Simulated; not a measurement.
Species: Ti XIV. Configuration: [He] 2s2 2p4.75 3s0.25 (fractional occupations, a model configuration).

Method: non-relativistic Kohn-Sham, SOGGA, spin-polarised, spherical densities, point nucleus; open shells are filled with parallel spins first; computed with a radial shooting solver on a logarithmic mesh with Libxc functionals.

Energy parts (Ry):
| part | energy |
|---|---|
| total | -1513.04747 |
| kinetic | 1512.39213 |
| electron-nucleus | -3288.16674 |
| Hartree | 321.23615 |
| exchange-correlation | -58.50901 |

Orbitals (lengths in bohr, moments of r in powers of bohr; <r^-3> diverges for s and p1/2; r(max) is where P^2 peaks):
| orbital | occ. | eigenvalue (Ry) | <r^-3> | <r^4> | r(max) |
|---|---|---|---|---|---|
| 1s up | 1 | -387.9750 | - | 0.0001112 | 0.04615 |
| 1s down | 1 | -387.6348 | - | 0.0001108 | 0.04614 |
| 2s up | 1 | -67.60844 | - | 0.02346 | 0.2657 |
| 2s down | 1 | -67.04791 | - | 0.02374 | 0.2662 |
| 2p up | 3 | -61.94358 | 282.9 | 0.01721 | 0.2138 |
| 2p down | 1.75 | -61.28414 | 281.1 | 0.01753 | 0.2144 |
| 3s up | 0.25 | -25.24174 | - | 0.7706 | 0.7494 |
| 3s down | 0 | -24.92874 | - | 0.7671 | 0.7492 |
| 3p up | 0 | -23.51364 | 61.75 | 0.7619 | 0.7302 |
| 3p down | 0 | -23.19241 | 62.24 | 0.7597 | 0.7306 |
| 3d up | 0 | -21.15243 | 8.749 | 0.5758 | 0.6043 |
| 3d down | 0 | -20.85273 | 8.682 | 0.5740 | 0.6067 |
| 4s up | 0 | -13.12617 | - | 8.870 | 1.514 |
| 4f up | 0 | -11.14527 | 0.9848 | 5.388 | 1.168 |

The highest occupied level is 3s up at -343.43 eV. Summed over all electrons, <r^2> = 0.8744 bohr^2, which gives a Langevin (diamagnetic) susceptibility term of -0.693 x 10^-6 cm^3/mol.

Time and hardware: the calculation behind this needed 0.14 s of wall time on one thread (processor not recorded).
